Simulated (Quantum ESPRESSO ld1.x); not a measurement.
Species: Tc+. Configuration: [Kr] 4d5 5p1 (not the ground configuration). All-electron calculation, scalar-relativistic Kohn-Sham, LDA (Slater exchange, Perdew-Zunger correlation), spin-polarised, spherical densities, point nucleus; open shells are filled with parallel spins first. Program: ld1.x of Quantum ESPRESSO 7.5.

Unscreened Slater integrals over Kohn-Sham orbitals (eV). They are taken over the spin-up orbitals.

integral     value
F0(5p,5p)   6.7549
F2(5p,5p)   3.6347
F0(5p,4d)   8.3522
F2(5p,4d)   2.5665
G1(5p,4d)   1.2482
G3(5p,4d)  0.99648
F0(5p,4p)   8.6525
F2(5p,4p)   1.8226
G0(5p,4p)  0.36986
G2(5p,4p)  0.46891
F0(5p,4s)   8.7245
G1(5p,4s)  0.52164
F0(4d,4d)   15.016
F2(4d,4d)   7.4257
F4(4d,4d)   4.8179
F0(4d,4p)   17.279
F2(4d,4p)   8.2943
G1(4d,4p)   10.273
G3(4d,4p)   6.2364
F0(4d,4s)   17.844
G2(4d,4s)   7.3207
F0(4p,4p)   20.888
F2(4p,4p)   10.946
F0(4p,4s)   21.907
G1(4p,4s)   14.823
F0(4s,4s)   23.109

Derived for the open shells (J is the average intra-shell exchange parameter used in DFT+U). 4d: Racah B = F2/49 - 5 F4/441 = 0.09692 eV, C = 35 F4/441 = 0.3824 eV, C/B = 3.95, F4/F2 = 0.649, J = (F2 + F4)/14 = 0.8745 eV. 5p: J = F2/5 = 0.7269 eV.

Run time: the calculation behind this took 1.2 s (wall time) on one thread (processor not recorded).
